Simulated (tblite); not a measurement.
Compound: C4H10NPSi2.
Numbering: `[H]/[N:8]=[CH:7]\[C:6]#[C:5][SiH2:4][PH:3][SiH2:2][CH3:1]` (hydrogens: H9, H10, H11 on C1; H12, H13 on Si2; H14 on P3; H15, H16 on Si4; H17 on C7; H18 on N8)

Computed with GFN2-xTB (tblite), gas phase: L-BFGS steps from a force-field or distance-geometry start until the largest atomic force falls under 0.01 eV/Å.

Step 98: E = -611.0619 eV
```
atom  x, y, z in Å  |  force x, y, z in eV/Å
C1     -3.8768    0.7822   -0.7025    0.004   0.002  -0.007
Si2    -2.7183   -0.6252   -0.1750   -0.010   0.006  -0.008
P3     -0.8908    0.2947    0.7328    0.006   0.000   0.004
Si4     0.6581   -1.2926    0.4219    0.003   0.009  -0.023
C5      2.1545   -0.4238   -0.2323    0.003   0.023   0.005
C6      3.0548    0.2387   -0.7006    0.004  -0.019   0.012
C7      4.1802    0.9624   -1.1762    0.001   0.002   0.006
N8      5.3367    0.9822   -0.6748    0.009   0.003   0.000
H9     -3.4420    1.3695   -1.5068    0.004   0.010  -0.006
H10    -4.0736    1.4572    0.1264   -0.004  -0.016  -0.004
H11    -4.8276    0.3931   -1.0536    0.001   0.002   0.015
H12    -3.3205   -1.4488    0.8776    0.004  -0.013   0.000
H13    -2.4114   -1.4782   -1.3345   -0.013   0.000   0.012
H14    -0.5498    1.0289   -0.3856    0.000   0.000  -0.003
H15     0.3026   -2.3111   -0.5749   -0.005  -0.007   0.005
H16     0.9466   -1.8951    1.7250    0.008   0.007  -0.007
H17     4.0153    1.5648   -2.0674   -0.004  -0.008  -0.005
H18     5.4532    0.4074    0.1594   -0.010  -0.002   0.003
```

Step 99: E = -611.0620 eV
```
atom  x, y, z in Å  |  force x, y, z in eV/Å
C1     -3.8776    0.7814   -0.7013    0.004   0.000   0.000
Si2    -2.7172   -0.6248   -0.1735   -0.024   0.007  -0.024
P3     -0.8897    0.2976    0.7289    0.014   0.003   0.013
Si4     0.6565   -1.2922    0.4194    0.004   0.015  -0.031
C5      2.1534   -0.4233   -0.2339    0.014   0.023   0.002
C6      3.0565    0.2371   -0.7000   -0.010  -0.025   0.017
C7      4.1819    0.9609   -1.1752   -0.002   0.000   0.005
N8      5.3378    0.9835   -0.6724    0.010   0.003  -0.001
H9     -3.4420    1.3719   -1.5030    0.001   0.006  -0.005
H10    -4.0769    1.4539    0.1291   -0.004  -0.015  -0.006
H11    -4.8274    0.3913   -1.0545    0.008   0.005   0.014
H12    -3.3171   -1.4480    0.8805    0.003  -0.014   0.002
H13    -2.4118   -1.4784   -1.3332   -0.013   0.000   0.014
H14    -0.5494    1.0287   -0.3916   -0.001   0.001  -0.005
H15     0.3002   -2.3104   -0.5779   -0.002  -0.004   0.007
H16     0.9431   -1.8942    1.7226    0.010   0.002  -0.002
H17     4.0169    1.5607   -2.0682   -0.001  -0.005  -0.005
H18     5.4542    0.4106    0.1631   -0.011  -0.002   0.005
```

Step 100: E = -611.0622 eV
```
atom  x, y, z in Å  |  force x, y, z in eV/Å
C1     -3.8792    0.7799   -0.6992    0.002  -0.002   0.008
Si2    -2.7156   -0.6236   -0.1709   -0.035   0.006  -0.036
P3     -0.8876    0.3034    0.7233    0.020   0.005   0.019
Si4     0.6540   -1.2906    0.4143    0.005   0.018  -0.033
C5      2.1525   -0.4225   -0.2359    0.023   0.019   0.000
C6      3.0598    0.2344   -0.6989   -0.021  -0.026   0.018
C7      4.1852    0.9581   -1.1740   -0.003  -0.003   0.002
N8      5.3397    0.9853   -0.6683    0.009   0.001  -0.002
H9     -3.4429    1.3754   -1.4970   -0.004  -0.001  -0.003
H10    -4.0836    1.4482    0.1334   -0.004  -0.011  -0.006
H11    -4.8269    0.3873   -1.0557    0.013   0.008   0.010
H12    -3.3112   -1.4473    0.8849    0.002  -0.012   0.004
H13    -2.4120   -1.4789   -1.3298   -0.013   0.000   0.012
H14    -0.5493    1.0298   -0.4008   -0.002   0.002  -0.007
H15     0.2960   -2.3079   -0.5835    0.000  -0.001   0.008
H16     0.9370   -1.8932    1.7176    0.012  -0.002   0.003
H17     4.0206    1.5525   -2.0706    0.004  -0.002  -0.004
H18     5.4545    0.4160    0.1699   -0.008   0.001   0.006
```

Q: Estimate the geometry and energy of step 101. (The exact step hangs on the optimiser's Hessian estimate; all steps are aligned on step 100, rigid shifts and turns removed.)

A: E = -611.0624 eV, largest force 0.045 eV/Å
```
atom  x, y, z in Å  |  force x, y, z in eV/Å
C1     -3.8814    0.7780   -0.6965   -0.002  -0.003   0.012
Si2    -2.7138   -0.6216   -0.1680   -0.032   0.001  -0.031
P3     -0.8847    0.3111    0.7181    0.016   0.003   0.017
Si4     0.6511   -1.2876    0.4076    0.005   0.013  -0.021
C5      2.1526   -0.4218   -0.2377    0.022   0.010   0.001
C6      3.0640    0.2313   -0.6977   -0.021  -0.016   0.009
C7      4.1896    0.9543   -1.1729    0.000  -0.005  -0.001
N8      5.3423    0.9869   -0.6634    0.003  -0.002  -0.001
H9     -3.4451    1.3787   -1.4906   -0.009  -0.005   0.000
H10    -4.0926    1.4417    0.1379   -0.002  -0.005  -0.005
H11    -4.8259    0.3814   -1.0567    0.011   0.010   0.003
H12    -3.3040   -1.4470    0.8897    0.002  -0.006   0.005
H13    -2.4116   -1.4793   -1.3251   -0.011  -0.001   0.005
H14    -0.5496    1.0328   -0.4100   -0.003   0.002  -0.007
H15     0.2909   -2.3035   -0.5907    0.002   0.001   0.006
H16     0.9297   -1.8931    1.7106    0.013  -0.002   0.004
H17     4.0262    1.5419   -2.0744    0.008   0.000  -0.001
H18     5.4537    0.4223    0.1786   -0.003   0.004   0.006
```

The energy changes by -0.0002 eV. The first-order estimate −F·Δx gives -0.0003 eV and the mean of the old and new forces, exact on a quadratic surface, -0.0002 eV. The step makes an angle of 85° with the force vector and moves no atom by more than 0.013 Å.

The cost below is that of the whole relaxation. The run took 1.9 s on one thread, Arm Neoverse V1 (aarch64), shared host with 32 logical CPUs at a one-minute load of 26.
